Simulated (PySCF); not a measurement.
CH11NSi3, SMILES [SiH3][SiH2]N[SiH2]C. Atoms are numbered in the order given.

```xyz
16

C     -2.3571     1.0426     0.7614
Si    -1.9966    -0.3852    -0.4005
N     -0.3681    -0.3701    -1.0347
Si     1.0854    -0.9287    -0.2503
Si     2.2777     0.8700     0.6836
H     -3.3887     0.9889     1.1447
H     -2.2323     2.0102     0.2505
H     -1.6713     1.0240     1.6233
H     -2.9365    -0.3295    -1.5637
H     -2.1796    -1.6737     0.3353
H     -0.2299     0.1897    -1.8721
H      1.9707    -1.6675    -1.2072
H      0.6654    -1.8615     0.8406
H      1.4311     1.5498     1.7154
H      3.5605     0.4428     1.3268
H      2.5983     1.8766    -0.3790
```
Charge 0, spin multiplicity 1.

Coordinates come from a PBE0-D3(BJ)/def2-SVP optimisation. This is a generated structure with no PubChem entry under its InChIKey; it may be hypothetical. Other conformers were not sampled.

Computed with PBE0/def2-TZVP in PySCF.

Atomic charges (e):

```
atom  Löwdin  meta-Löwdin    IAO  Mulliken
----  ------  -----------  -----  --------
C1     -0.47        -0.62  -0.76     -0.48
Si2     0.17            …   0.92      0.30
N3     -0.22        -0.80  -0.95     -0.53
Si4     0.07            …   0.63      0.22
Si5     0.09         0.16   0.24      0.00
H6      0.13         0.13   0.16      0.14
H7      0.13         0.13   0.16      0.13
H8      0.13         0.13   0.16      0.14
H9     -0.04        -0.11  -0.14     -0.04
H10    -0.03        -0.11  -0.14     -0.03
H11     0.18            …   0.27      0.23
H12    -0.03            …  -0.13     -0.02
H13    -0.02            …  -0.12     -0.01
H14    -0.03            …  -0.10     -0.02
H15    -0.03            …  -0.10     -0.01
H16    -0.03            …  -0.10     -0.02
```

Q: Some entries are withheld; supply them. (The exact figures need the calculation; the answer reports its results.)

A: 
- Si2, meta-Löwdin: 0.75
- Si4, meta-Löwdin: 0.51
- H11, meta-Löwdin: 0.24
- H12, meta-Löwdin: -0.10
- H13, meta-Löwdin: -0.09
- H14, meta-Löwdin: -0.07
- H15, meta-Löwdin: -0.07
- H16, meta-Löwdin: -0.07

Computed Mayer and Wiberg (Löwdin basis) orders of the bonds:
| bond | Mayer | Wiberg |
|---|---|---|
| C1–Si2 | 0.99 | 1.24 |
| Si2–N3 | 1.09 | 1.38 |
| N3–Si4 | 1.11 | 1.42 |
| Si4–Si5 | 0.95 | 1.15 |
| C1–H6 | 0.94 | 0.90 |
| C1–H7 | 0.95 | 0.90 |
| C1–H8 | 0.95 | 0.90 |
| Si2–H9 | 0.96 | 0.92 |
| Si2–H10 | 0.96 | 0.92 |
| N3–H11 | 0.89 | 0.88 |
| Si4–H12 | 0.93 | 0.93 |
| Si4–H13 | 0.94 | 0.92 |
| Si5–H14 | 0.94 | 0.96 |
| Si5–H15 | 0.94 | 0.96 |
| Si5–H16 | 0.94 | 0.96 |
